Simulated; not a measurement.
Program: an electronic-structure code.

input.yaml

```yaml
crystal:
  periodic: [false, false, false]
  atoms:
    - { symbol: C, position_ang: [1.89688, 0.912378, 1.975359] }
    - { symbol: Al, position_ang: [1.512599, -0.679627, 0.874735] }
    - { symbol: C, position_ang: [-0.190393, -0.871958, -0.097904] }
    - { symbol: In, position_ang: [1.598167, 0.025919, -2.517187] }
    - { symbol: C, position_ang: [-1.146723, 0.068056, -0.12193] }
    - { symbol: C, position_ang: [-2.499276, -0.04418, -0.763619] }
    - { symbol: H, position_ang: [1.14782, 1.705714, 1.889002] }
    - { symbol: H, position_ang: [1.947794, 0.623015, 3.032147] }
    - { symbol: H, position_ang: [2.86945, 1.346788, 1.72531] }
    - { symbol: H, position_ang: [2.519682, -1.916581, 0.860221] }
    - { symbol: H, position_ang: [-0.443414, -1.808889, -0.600651] }
    - { symbol: H, position_ang: [0.288202, -0.223402, -3.8092] }
    - { symbol: H, position_ang: [-0.963154, 1.023031, 0.372217] }
    - { symbol: H, position_ang: [-2.649091, 0.757739, -1.491844] }
    - { symbol: H, position_ang: [-2.626472, -1.000531, -1.271487] }
    - { symbol: H, position_ang: [-3.284971, 0.060128, -0.010771] }
basis:
  gaussian: { orbitals: def2-SVP }
hamiltonian:
  xc: hf
neb:
  order_check: false
  images: 0
  f_tol: 0.03
  max_iterations: 8
  initial_path: idpp
  climbing: false
  final_atoms:
    - { symbol: C, position_ang: [1.86826102, 0.89675511, 2.08045891] }
    - { symbol: Al, position_ang: [1.56012193, -0.56025388, 0.79026925] }
    - { symbol: C, position_ang: [-0.15761433, -0.79031341, -0.12968792] }
    - { symbol: In, position_ang: [1.60627993, 0.1797196, -3.02823376] }
    - { symbol: C, position_ang: [-1.17637409, 0.07147507, -0.01766773] }
    - { symbol: C, position_ang: [-2.53563877, -0.05952394, -0.6409989] }
    - { symbol: H, position_ang: [2.73922208, 1.49563352, 1.79686409] }
    - { symbol: H, position_ang: [1.02149991, 1.57840297, 2.19655709] }
    - { symbol: H, position_ang: [2.08976129, 0.47887492, 3.06882473] }
    - { symbol: H, position_ang: [2.68981911, -1.64610689, 0.53224152] }
    - { symbol: H, position_ang: [-0.35652757, -1.67380932, -0.73890958] }
    - { symbol: H, position_ang: [0.35430962, -0.71767457, -4.06369679] }
    - { symbol: H, position_ang: [-1.04729044, 0.96812037, 0.58661504] }
    - { symbol: H, position_ang: [-2.75183916, 0.80109652, -1.27802605] }
    - { symbol: H, position_ang: [-2.61894215, -0.96379895, -1.24129011] }
    - { symbol: H, position_ang: [-3.30794837, -0.08099713, 0.1310782] }
```

Launched with:

```bash
$ dft run input.yaml --threads 2 --pin off --max-ram 3072MiB --backend cpu --events-out ev --progress --plain --runs-dir out
```

What does the program answer?

The input was rejected before any iteration.

```
Error: invalid value for `neb.images`: must be ≥ 1; got 0
```

The run behind this (16 atoms in its input) lasted 0.02 s of wall time on 2 threads of Arm Neoverse V2. The host was shared, so the time is rough. The program was a development build.
